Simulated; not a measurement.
All-electron atom: Pu61+ in [Ar] 3d10 4s2 4p3.

Method: scalar-relativistic Kohn-Sham, PBEsol, spin-polarised, spherical densities, finite nucleus; open shells are filled with parallel spins first (spin-orbit coupling, left out, can overturn this in heavy ions); Fermi nuclear charge, rms radius 5.8948 fm; computed with a radial shooting solver on a logarithmic mesh with Libxc functionals.

Energy parts (eV):
part                       energy
total                  -718690.41
kinetic                 866194.08
electron-nucleus      -1693558.44
Hartree                 117837.89
exchange-correlation     -9163.95

Orbitals (lengths in bohr, moments of r in powers of bohr; r(max) is where P^2 peaks):
orbital  occ.  eigenvalue (eV)    r(max)  <1/r>
1s up       1        -125842.7  0.007820  127.4
1s down     1        -125837.9  0.007820  127.4
2s up       1        -26690.28   0.04671  30.10
2s down     1        -26687.51   0.04671  30.10
2p up       3        -22670.35   0.04011  24.87
2p down     3        -22666.38   0.04012  24.86
3s up       1        -9345.031    0.1313  11.27
3s down     1        -9340.923    0.1314  11.27
3p up       3        -8221.375    0.1341  9.812
3p down     3        -8216.708    0.1341  9.814
3d up       5        -7315.709    0.1092  9.080
3d down     5        -7311.419    0.1092  9.083
4s up       1        -4561.551    0.2768  5.508
4s down     1        -4540.641    0.2764  5.516
4p up       3        -4140.359    0.2904  4.960
4p down     0        -4119.238    0.2901  4.961
4d up       0        -3779.393    0.2835  4.627
4d down     0        -3759.444    0.2830  4.632
5s up       0        -2691.081    0.4853  3.255
5s down     0        -2681.419    0.4858  3.248

The highest occupied level is 4p up at -4140.4 eV. Summed over all electrons, <r^2> = 0.8828 bohr^2, which gives a Langevin (diamagnetic) susceptibility term of -0.699 x 10^-6 cm^3/mol. The electron density at the nucleus is 8.025e+06 e/bohr^3 (large components only). The density falls to 0.001 e/bohr^3 at r = 0.75 bohr.

Timing: the run behind this took 0.17 s of wall time on one thread (processor not recorded).
